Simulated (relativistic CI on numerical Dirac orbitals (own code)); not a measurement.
## Es³⁺: 6s photoemission

Computed with this model: Dirac-Coulomb-Breit CI, orbitals from a KLI potential per configuration, model QED, valence Slater integrals scaled by 0.7, multiplet model of photoemission in the sudden approximation; configurations [Rn] 5f10 → [Xe] 4f14 5d10 5f10 6s 6p6; 300 K; Lorentzian 2 eV and Gaussian 0.6 eV FWHM. Energies are those of the free ion, without screening or charge transfer. The energies are binding energies and can lie tens of eV above those of solids. Without intra-shell correlation the exchange splitting of an s hole comes out too large, often by half or more. S is read from ⟨S²⟩ = S(S + 1).

free ion: ground-state S = 1.75, centroid 96.20 eV. Peaks (eV, height): 95.2 (100), 97.6 (55).

Strongest unbroadened transitions for free ion:

```json
{"Energy (eV)": "95.08", "Relative strength": "100.0"}
{"Energy (eV)": "96.07", "Relative strength": "33.9"}
{"Energy (eV)": "97.82", "Relative strength": "36.4"}
{"Energy (eV)": "97.93", "Relative strength": "1.2"}
{"Energy (eV)": "98.90", "Relative strength": "18.9"}
{"Energy (eV)": "99.38", "Relative strength": "0.7"}
{"Energy (eV)": "99.40", "Relative strength": "0.1"}
{"Energy (eV)": "100.31", "Relative strength": "0.1"}
{"Energy (eV)": "101.01", "Relative strength": "0.0"}
{"Energy (eV)": "101.09", "Relative strength": "0.2"}
```
